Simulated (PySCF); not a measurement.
**A computed series [M(NH3)3]3+**

Computed with PySCF 2.14.0, PBE, def2-SVP on the ligands, density fitting, scalar-relativistic core potentials, no spin-orbit coupling, vacuum. Each member is relaxed from one template within its symmetry. Distances are means of the shortest metal–ligand contacts, charges and spins Mulliken's; removal energies are rigid, with the ligand's formal charge and no counterpoise, so too large; for an anion taken off a cation in vacuum most of it is the attraction of opposite charges, and multiply charged cations can part far more cheaply with an electron moved from ligand to metal. lcecp potentials hold a fixed number of 4f electrons in the core, out of states, spins and gaps.

```json
{"metal": "Nd", "basis on the metal": "lcecp-1-SVP with ECP49", "point group": "C3", "M–NH3 (Å)": "2.482", "charge on M (e)": "1.72", "removal of one NH3 (eV)": "3.91", "strongest infrared band, degenerate modes summed (cm⁻¹)": "3239", "unstable modes (below −25 cm⁻¹)": "0 (lowest -16 cm⁻¹, within noise)"}
{"metal": "Gd", "basis on the metal": "lcecp-1-SVP with ECP53", "point group": "C3", "M–NH3 (Å)": "2.434", "charge on M (e)": "1.71", "removal of one NH3 (eV)": "4.06", "strongest infrared band, degenerate modes summed (cm⁻¹)": "3233", "unstable modes (below −25 cm⁻¹)": "0"}
{"metal": "Tb", "basis on the metal": "lcecp-1-SVP with ECP54", "point group": "C3", "M–NH3 (Å)": "2.417", "charge on M (e)": "1.70", "removal of one NH3 (eV)": "4.11", "strongest infrared band, degenerate modes summed (cm⁻¹)": "–", "unstable modes (below −25 cm⁻¹)": "3 (soft)"}
{"metal": "Dy", "basis on the metal": "lcecp-1-SVP with ECP55", "point group": "C3", "M–NH3 (Å)": "2.402", "charge on M (e)": "1.68", "removal of one NH3 (eV)": "4.16", "strongest infrared band, degenerate modes summed (cm⁻¹)": "–", "unstable modes (below −25 cm⁻¹)": "3 (soft)"}
{"metal": "Ac", "basis on the metal": "Stuttgart RSC 1997 with ECP60", "point group": "C3h", "M–NH3 (Å)": "2.650", "charge on M (e)": "1.77", "removal of one NH3 (eV)": "3.43", "strongest infrared band, degenerate modes summed (cm⁻¹)": "–", "unstable modes (below −25 cm⁻¹)": "4"}
```

Problem. What does the calculation give for Eu, lcecp-1-SVP with ECP52?

Solution. point group: C3, M–NH3 (Å): 2.448, charge on M (e): 1.72, removal of one NH3 (eV): 4.01, unstable modes (below −25 cm⁻¹): 3 (soft).
```xyz
13

Eu    0.0000    0.0000   -0.7783
N     2.3164   -0.0011    0.0120
H     2.5398   -0.6418    0.8076
H     3.0222   -0.2794   -0.7096
H     2.6835    0.9190    0.3467
N    -1.1572    2.0066    0.0120
H    -0.7141    2.5204    0.8076
H    -1.2692    2.7570   -0.7096
H    -2.1376    1.8644    0.3467
N    -1.1592   -2.0055    0.0120
H    -1.8257   -1.8786    0.8076
H    -1.7531   -2.4776   -0.7096
H    -0.5458   -2.7835    0.3467
```

From Nd to Dy the M–NH3 distance shrinks by 0.08 Å, the lanthanide contraction, and the energy to remove one NH3 rises by 0.26 eV.

Members with unstable modes aren't minima as they stand: saddle points kept by symmetry or, where the modes are soft, flat surfaces and noise. Moved off a saddle point of the template and relaxed again: Nd, Eu, Gd, Tb, Dy. One start shape was tried for each, so a minimum needn't be the lowest isomer.

Time and hardware: 24 timed runs behind this (inputs of 13 atoms) took 2.2 s to 6.7 min of wall time each (median 56 s), on 2 to 4 threads of various AMD EPYC, Arm Neoverse and Intel Xeon processors. The hosts were shared, so the times are rough.
